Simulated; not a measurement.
Gas-phase electronic energies from the program, PBE0-D4/def2-TZVP geometries. CBS: MP2 limit from def2 TZ/QZ plus the TZ coupled-cluster correction, frozen cores. This one scheme is used for every species. DFT in def2-TZVPP. Each species was taken in one conformer, which may not be the lowest.

Reaction (ligand exchange at a B–C bond): `BC([SiH3])B[SiH3]` + `BO` → `BOB[SiH3]` + `BC[SiH3]`

`BC([SiH3])B[SiH3]`:

Cartesian coordinates in Å:
```
B -1.405 -0.561 1.176
C -0.046 0.136 1.238
Si 1.277 -1.039 0.517
B 0.252 1.101 0.065
Si -0.438 0.874 -1.826
H -2.081 -0.682 2.157
H -1.821 -0.973 0.130
H 0.307 0.465 2.217
H 2.164 -0.259 -0.403
H 0.689 -2.165 -0.240
H 2.111 -1.515 1.647
H 0.914 2.075 0.292
H -1.764 1.554 -1.912
H 0.471 1.529 -2.806
H -0.629 -0.541 -2.252
```

`BO`:

```xyz
5

B    -0.297    0.107    0.279
O     0.658    0.318   -0.649
H    -0.829    1.076    0.735
H    -0.585   -1.010    0.618
H     1.053   -0.491   -0.983
```

`BOB[SiH3]`:

```xyz
10

B    -0.674   -2.037   -0.925
O    -0.665   -0.729   -0.524
B     0.372   -0.122    0.131
Si    0.245    1.829    0.668
H     0.280   -2.729   -0.706
H    -1.652   -2.432   -1.486
H     1.350   -0.780    0.376
H     0.418    1.942    2.145
H    -1.040    2.475    0.287
H     1.366    2.582    0.035
```

`BC[SiH3]`:

```xyz
10

B    -1.348   -0.526   -0.495
C    -0.031   -0.794    0.240
Si    0.946    0.831    0.199
H    -2.296   -0.088    0.091
H    -1.427   -0.680   -1.680
H     0.630   -1.521   -0.243
H    -0.133   -1.018    1.306
H     0.211    1.907    0.912
H     2.255    0.619    0.870
H     1.193    1.269   -1.200
```

```json
{"level": "PBE0-D4", "ΔE (kJ/mol)": "-53.7"}
{"level": "ωB97X-V", "ΔE (kJ/mol)": "-68.5"}
{"level": "B2PLYP", "ΔE (kJ/mol)": "-78.3"}
{"level": "CCSD(T)/def2-TZVPP", "ΔE (kJ/mol)": "-65.4"}
{"level": "MP2/def2-QZVPP", "ΔE (kJ/mol)": "-60.1"}
{"level": "SCS-MP2/def2-QZVPP", "ΔE (kJ/mol)": "-71.9"}
{"level": "MP2/CBS(def2)", "ΔE (kJ/mol)": "-59.1"}
{"level": "CCSD/CBS(def2)", "ΔE (kJ/mol)": "-71.1"}
```

Problem. What does CCSD(T)/CBS give? (Estimate.)

Solution. The calculation gave: -63.6 kJ/mol. The listed levels differ from it by 9.9, -4.9, -14.7, -1.8, 3.5, -8.3, 4.5, -7.5 kJ/mol.

Largest T1 diagnostic among the species: 0.014.

In def2-TZVPP, CCSD(T) changes the Hartree–Fock value by +49.4 kJ/mol (the triples alone add +7.5 kJ/mol) and MP2 changes it by +54.0 kJ/mol. The D4 term adds +15.2 kJ/mol with B3LYP and +8.3 kJ/mol with PBE0; it sums over pairs of atoms, weighted by their polarisabilities, and B3LYP, whose exchange is more repulsive, gets the larger term.

B3LYP here is the variant with VWN-RPA as its local correlation; programs differ in this.

CCSD(T)/CBS has its own doubt, a few kJ/mol and more with outer-core shells, so smaller differences from it don't rank the levels.

Wall-clock times of runs on species here (5 to 15 atoms): PBE0-D4/def2-TZVPP single point (4 runs), 0.65 to 4.3 s each on 2 to 4 threads; wB97X-V/def2-TZVPP single point (4 runs), 2.3 to 12 s each on 2 to 4 threads; MP2/def2-QZVPP single point (3 runs), 18 to 38 s each on 2 to 4 threads; CCSD(T)/def2-QZVPP single point, 37 s on 2 threads; CCSD(T)/def2-TZVPP single point (4 runs), 2.5 s to 15 min each on 2 to 4 threads; PBE0-D4/def2-TZVP vibrational analysis (3 runs), 13 s to 2.1 min each on 2 threads. They ran on Arm Neoverse V1 or Arm Neoverse V2 (where recorded). Some hosts were shared, so the times are rough. The program was a development build.
